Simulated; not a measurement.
Program: an electronic-structure code.

The input (input.yaml):

```yaml
crystal:
  periodic: [false, false, false]
  atoms:
    - { symbol: O, position_ang: [-0.985788, 0.971389, -0.134425] }
    - { symbol: Se, position_ang: [-0.754446, -0.861204, 0.551995] }
    - { symbol: B, position_ang: [1.171456, -0.880186, 0.047828] }
    - { symbol: F, position_ang: [1.808323, -1.975515, 0.325437] }
    - { symbol: H, position_ang: [-1.623757, 1.029052, -0.877393] }
    - { symbol: H, position_ang: [-1.241644, 1.615559, 0.559769] }
    - { symbol: H, position_ang: [1.625866, 0.100904, -0.473221] }
total_charge: 1
magnetization:
  spin_polarized: true
basis:
  gaussian: { orbitals: def2-SVP }
hamiltonian:
  xc: r2scan
  dispersion: d4
neb:
  order_check: false
  images: 5
  f_tol: 0.05
  max_iterations: 8
  final_atoms:
    - { symbol: O, position_ang: [-0.90001289, 0.8632508, -0.11266235] }
    - { symbol: Se, position_ang: [-0.05900505, -1.77274987, 0.73739456] }
    - { symbol: B, position_ang: [0.30540041, -0.09823731, -0.04191266] }
    - { symbol: F, position_ang: [1.38048651, 0.43071585, -0.54062766] }
    - { symbol: H, position_ang: [-1.22342242, 1.0973782, -1.00916668] }
    - { symbol: H, position_ang: [-0.84114189, 1.68253065, 0.42440184] }
  initial_path: idpp
```

Launched with:

```bash
$ dft run input.yaml --threads 2 --pin off --max-ram 3072MiB --backend cpu --events-out ev --progress --plain --runs-dir out
```

**Question.** Does this input run?

**Answer.** The input was rejected before any iteration.

```
Error: invalid value for `neb.final_atoms`: lists 6 atoms but crystal.atoms has 7 — the final endpoint must contain the same atoms in the same order
```

The r2SCAN-D4/def2-SVP path search behind this (7 atoms in its input) lasted 0.02 s of wall time on 2 threads of Arm Neoverse V2. The host was shared, and the program was a development build.
